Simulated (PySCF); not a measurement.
NICS in rings of unrelated molecules.

Definitions: NICS(0) = −σiso at the ring centroid; NICS(1) = −σiso and NICS(1)zz = −σzz at ±1 Å along the ring normal z. Level: GIAO PBE0/pcSseg-1 (PySCF, non-relativistic, gas phase) on the GFN2-xTB geometries, one conformer each. Atom numbers follow the mapped SMILES.

Question: Order these rings by mean NICS(1)zz, lowest (most negative) first (ppm).
A. ring C2–C3–Si4–C6–Si7 in `[F:1][C@@H:2]1[CH2:3][Si@@H:4]([PH2:5])[CH2:6][SiH2:7]1`
B. ring C6–C7–C8 in `[CH3:1][P:2]([CH2:3][CH2:4][PH2:5])[CH:6]1[CH2:7][CH2:8]1`
C. ring C2–P3–C4–C6–P8 in `[CH3:1][c:2]1[p:3][c:4]([CH3:5])[c:6]([CH3:7])[p-:8]1` (charge -1)
D. ring C3–C4–P5 in `[CH2:1]=[CH:2][C@@H:3]1[CH2:4][P@H+:5]1[CH2:6][CH2:7][O:8][CH3:9]` (charge +1)
E. ring C2–C3–C4–C5–C7–C13 in `[F:1][c:2]1[cH:3][cH:4][c:5]([SH:6])[c:7]([O:8][C:9]([F:10])([F:11])[F:12])[cH:13]1`

Answer: E (-24.3), B (-23.0), C (-21.3), D (-16.8), A (-1.4).

```tsv
SMILES	ring	NICS(0)	NICS(1)	NICS(1)zz	HOMA	rms pucker (Å)	ring atoms with four or more neighbours
Fc1ccc(S)c(OC(F)(F)F)c1	6-membered carbocycle; formal bonds all aromatic	-11.1	-10.7	-24.3	0.99	0.00	0
CP(CCP)C1CC1	3-membered carbocycle; formal bonds all single	-44.3	-8.7	-23.0	–	0.00	3
Cc1pc(C)c(C)[p-]1	5-membered ring with 2 P; formal bonds all aromatic	-8.4	-8.9	-21.3	0.72	0.00	0
C=C[C@@H]1C[P@H+]1CCOC	3-membered ring with P; formal bonds all single	-30.6	-7.3	-16.8	–	0.00	3
F[C@@H]1C[Si@@H](P)C[SiH2]1	5-membered ring with 2 Si; formal bonds all single	-3.0	-3.0	-1.4	–	0.19	5
```

NICS(0) gives another order. The isotropic NICS(1) gives another order. HOMA uses Krygowski's 1993 parameters; it is left out where a ring has a four-coordinate atom, a triple bond, no multiple bond or a kind of bond without parameters. NICS(1) and NICS(1)zz are means over the two faces.

Cost: 5 timed runs behind this (PBE0/pcSseg-1 NMR shielding; inputs of 17 to 23 atoms) needed 43 to 70 s of wall time each (median 57 s), on one thread of Arm Neoverse N1 (where recorded). Some hosts were shared with other jobs, which can slow a run.
